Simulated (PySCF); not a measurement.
³¹P chemical shifts

PySCF 2.14 calculation with PBE0/pcSseg-1 with gauge-including orbitals and coordinates at the GFN2-xTB level; one conformer, isolated molecule, fast rotation and ring inversion assumed for equivalent nuclei, relativity neglected.

Shieldings were converted by a linear fit to measured shifts: ³¹P (scatter 18.1 ppm rms vs H3PO4, solution or neat liquid). A few per cent of atoms miss by over 2 rms, more outside the fitted compound classes.

(1) Give the ³¹P shifts of `C=C[C@@H]1P[C@H]1C=C`, `C#CC[P@@]1(=O)CC=C(C)C1`, `C#CCP1CCC(=O)CC1`.

(2) Order these by ³¹P shift, lowest first.
A. C#CP(C)C(=C)C
B. C#CC[P@]1(=O)C=C(C)CC1
C. Cc1ccp(C)c1
D. COc1cc(Cl)cc(F)p1
E. C=C[C@@H]1P[C@H]1C=C
F. CP(C)(=O)c1ccccc1

## Answers

(1) 
```csv
compound,environment,δ (ppm)
C=C[C@@H]1P[C@H]1C=C,"phosphorus bonded to 2 C, H, in a 3-membered ring",-203.1
C#CC[P@@]1(=O)CC=C(C)C1,"phosphorus bonded to 3 C, O, in a 5-membered ring",40.2
C#CCP1CCC(=O)CC1,"phosphorus bonded to 3 C, in a 6-membered ring",-46.1
```

(2) E (-203.1 ppm, phosphorus bonded to 2 C, H, in a 3-membered ring), A (-47.4 ppm, phosphorus bonded to 3 C), C (-10.9 ppm, ring phosphorus), F (8.3 ppm, phosphorus bonded to 3 C, O), B (43.2 ppm, phosphorus bonded to 3 C, O, in a 5-membered ring), D (85.3 ppm, phosphorus bonded to 2 C, in a 6-membered ring).

Cost: 9 timed runs behind this (PBE0/pcSseg-1 NMR shielding; inputs of 15 to 21 atoms) took 21 s to 2.5 min of wall time each (median 64 s), on one thread of various Arm Neoverse and Intel Xeon processors (where recorded). Some hosts were shared with other jobs.
